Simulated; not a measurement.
Ring closure by c–h transfer

Start structure (CH₃F₃OSi, closed shell), relaxed at PBE0-D4/def2-TZVP:

```tsv
atom	x (Å)	y (Å)	z (Å)
Si1	-1.2693	-0.2174	0.1859
F2	-1.3455	0.3123	1.6656
O3	-0.0388	0.4080	-0.6163
C4	1.3359	0.2933	-0.2925
H5	1.5433	0.7251	0.6898
F6	-1.1869	-1.7864	0.2717
F7	-2.5915	0.1755	-0.5552
H8	1.6536	-0.7523	-0.3029
H9	1.8993	0.8419	-1.0463
```

The step: CH₃F₃OSi ([CH3][O][Si]([F])([F])[F]) → CH₂F₂OSi ([F][Si]1([F])[CH2][O]1) + HF; bonds formed: Si1–C4, F2–H5; bonds broken: Si1–F2, C4–H5. Basis: def2-TZVPP and def2-QZVPP; cores frozen in the correlated methods. Extrapolation: Hartree–Fock as exp(−7.88 √X), correlation as X^−2.97. Energies below are by CCSD(T) at an estimated basis limit (MP2 extrapolated from triple and quadruple zeta, plus CCSD(T) − MP2 in triple zeta).

What are the electronic barrier and the energy of the step, from the start structure to the end structure? (An estimate is asked for; the value comes from the calculation.)

The calculation gives: Barrier 401.6 kJ/mol; step energy 358.7 kJ/mol (uphill); reverse barrier, their difference, 42.9 kJ/mol. Barrier and step energy count from the start structure, the reverse barrier from the end structure.

The saddle point: One imaginary mode of 598i cm⁻¹.
```json
{"pair": "Si1–C4", "start (Å)": "2.70", "saddle (Å)": "1.89", "end (Å)": "1.78"}
{"pair": "F2–H5", "start (Å)": "3.08", "saddle (Å)": "1.05", "end (Å)": "0.92"}
{"pair": "Si1–F2", "start (Å)": "1.57", "saddle (Å)": "2.00", "end (Å)": "2.69"}
{"pair": "C4–H5", "start (Å)": "1.09", "saddle (Å)": "1.69", "end (Å)": "3.24"}
```

Zero-point energy (harmonic, PBE0-D4): ZPE is 137.7 kJ/mol at the start and 123.7 kJ/mol at the saddle, so the barrier goes from 401.6 to 387.5 kJ/mol.

T1 diagnostic: at most 0.013. The end structure is not quite a true minimum (one mode of 33i cm⁻¹).

Labels in which every atom is bracketed show which atoms are joined, not bond orders.

For scale, one of the runs: CCSD(T)/def2-TZVPP, 239 basis functions, launched by `dft run in.yaml --threads 8 --pin off --events-out ev --progress --plain --max-ram 19148MiB`. Time: 87 s of wall clock on 8 CPU threads of a Oxide Virtual Turin-like; the host was shared. Peak host memory: 5 GiB.
